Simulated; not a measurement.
Species: a nucleus of charge 84.8 with 83 electrons. Configuration: [Hg] 6p3.

Calculated with a radial shooting solver on a logarithmic mesh with Libxc functionals: Dirac Kohn-Sham, PBEsol, spin-unpolarised, spherical densities, point nucleus; open shells fill j = l - 1/2 first.

Energy parts (hartree):
part                       energy
total                 -22783.8350
kinetic                26883.0839
electron-nucleus      -57921.7757
Hartree                 8662.3493
exchange-correlation    -407.4924

Orbitals (lengths in bohr, moments of r in powers of bohr; <r^-3> diverges for s and p1/2):
orbital  occ.  eigenvalue (hartree)  <r^-3>      <r>      <r^2>
1s1/2       2             -3498.888       -  0.01533  0.0003270
2s1/2       2             -633.6281       -  0.06379   0.004885
2p1/2       2             -609.2393       -  0.05215   0.003420
2p3/2       4             -514.7902   26340  0.06143   0.004597
3s1/2       2             -154.8470       -   0.1659    0.03162
3p1/2       2             -143.8231       -   0.1565    0.02864
3p3/2       4             -122.5467    6306   0.1734    0.03492
3d3/2       4             -104.6223    1112   0.1502    0.02650
3d5/2       6             -100.1448   893.6   0.1553    0.02819
4s1/2       2             -36.81234       -   0.3645     0.1501
4p1/2       2             -31.98524       -   0.3647     0.1515
4p3/2       4             -26.67513    1583   0.3998     0.1817
4d3/2       4             -18.85904   255.9   0.4017     0.1862
4d5/2       6             -17.86897   200.7   0.4127     0.1964
4f5/2       6              -7.68380   45.92   0.4171     0.2067
4f7/2       8              -7.44900   43.37   0.4231     0.2125
5s1/2       2              -7.31027       -   0.7931     0.7043
5p1/2       2              -5.59010       -   0.8393     0.7929
5p3/2       4              -4.51077   318.1   0.9256     0.9645
5d3/2       4              -2.07330   37.31    1.110      1.414
5d5/2       6              -1.93227   28.61    1.147      1.511
6s1/2       2              -1.25271       -    1.917      4.115
6p1/2       2              -0.85087       -    2.228      5.591
6p3/2       1              -0.72034   37.68    2.485      6.952

The highest occupied level is 6p3/2 at -19.601 eV. The density falls to 0.001 e/bohr^3 at r = 4.02 bohr.

Cost: the calculation behind this needed 0.19 s of wall time on one thread (processor not recorded).
